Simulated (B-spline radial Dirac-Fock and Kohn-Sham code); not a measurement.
Compton profile of Es²³⁺

System: einsteinium as Es²³⁺, 1s2 2s2 2p6 3s2 3p6 3d10 4s2 4p6 4d10 4f14 5s2 5p6 5d8.

These are calculated numbers from an atomic code on a B-spline grid; the model is the impulse approximation on relativistic Hartree-Fock (Dirac-Fock) wave functions, averaged over the configuration. pz is in atomic units of momentum; subshell profiles are per electron, for a selection of subshells; open shells are spread over both j values by their weights.

```
 pz   J total   J 3p1/2   J 3d3/2   J 5p3/2   J 5d5/2
  0     4.442    0.0303    0.0221     0.137     0.111
0.4     4.427    0.0303    0.0221     0.137     0.111
0.5     4.418    0.0303    0.0221     0.137     0.111
0.6     4.408    0.0303    0.0221     0.136     0.111
0.8     4.380    0.0303    0.0221     0.136     0.111
  1     4.344    0.0303    0.0221     0.134     0.111
1.2     4.298    0.0303    0.0221     0.132     0.110
1.4     4.243    0.0303    0.0221     0.129     0.110
1.6     4.177    0.0303    0.0221     0.125     0.109
1.8     4.100    0.0303    0.0221     0.119     0.108
  2     4.013    0.0303    0.0221     0.112     0.106
2.5     3.752    0.0302    0.0221    0.0915    0.0990
  3     3.448    0.0302    0.0221    0.0683    0.0867
  4     2.835    0.0300    0.0221    0.0309    0.0536
  5     2.361    0.0296    0.0221    0.0155    0.0255
  7     1.799    0.0281    0.0219    0.0128   0.00738
 10     1.186    0.0238    0.0211   0.00465   0.00593
 15    0.5975    0.0137    0.0174   0.00146   0.00108
 20    0.3467   0.00592    0.0120  0.000904  0.000535
 30    0.1430   0.00125   0.00410  0.000119  0.000324
 40   0.07005   0.00108   0.00122  9.95e-05  0.000102
 60   0.02338  0.000634  0.000122  3.99e-05  8.94e-06
100  0.005790  0.000111  3.62e-06  3.47e-06    < 1e-6
```

J(0) = 4.442. The 5p3/2 subshell gives the largest part, 12 %.

Mean momentum ⟨p⟩ by subshell (a.u.): 1s1/2 129, 2s1/2 45.8, 2p1/2 59.0, 2p3/2 45.1, 3s1/2 22.4, 3p1/2 26.6, 3p3/2 22.4, 3d3/2 26.9, 3d5/2 25.7, 4s1/2 12.1, 4p1/2 13.6, 4p3/2 11.9, 4d3/2 13.5, 4d5/2 13.0, 4f5/2 14.4, 4f7/2 14.2, 5s1/2 6.51, 5p1/2 7.08, 5p3/2 6.40, 5d3/2 6.84, 5d5/2 6.65.
